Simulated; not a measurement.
Basis-set extrapolation for `N[SiH](F)[CH2][AlH2]` (PBE0-D4/def2-TZVP geometry, frozen core). Multiplicity 1, RHF reference.

```
                      def2-TZVPP   def2-QZVPP
                 HF  -726.901567  -726.928031
    MP2 correlation    -0.847481    -0.914309
CCSD(T) correlation    -0.921941      not run
```

Energies in hartree. Use E(X) = E(∞) + A·exp(−7.88·√X) for Hartree–Fock and E(X) = E(∞) + B·X^(−2.97) for correlation, with X = 3 and 4, and add CCSD(T) minus MP2 of the smaller set to the MP2 limit.

What is the CCSD(T) energy at the basis-set limit?

HF limit: -726.928031 + (-0.026464) × 0.13774 = -726.93168. MP2 limit: -0.914309 + (-0.066828) × 0.74074 = -0.96381. Higher-order term: -0.921941 − (-0.847481) = -0.07446. Total: -727.96995 hartree, 91.9 kcal/mol below CCSD(T)/def2-TZVPP.

Wall-clock times of runs on this molecule (12 atoms): PBE0-D4/def2-TZVPP single point, 1.3 s; CCSD(T)/def2-TZVPP single point, 51 s. They ran on 4 threads of AMD EPYC 9R45. The hosts were shared, and the program was a development build.
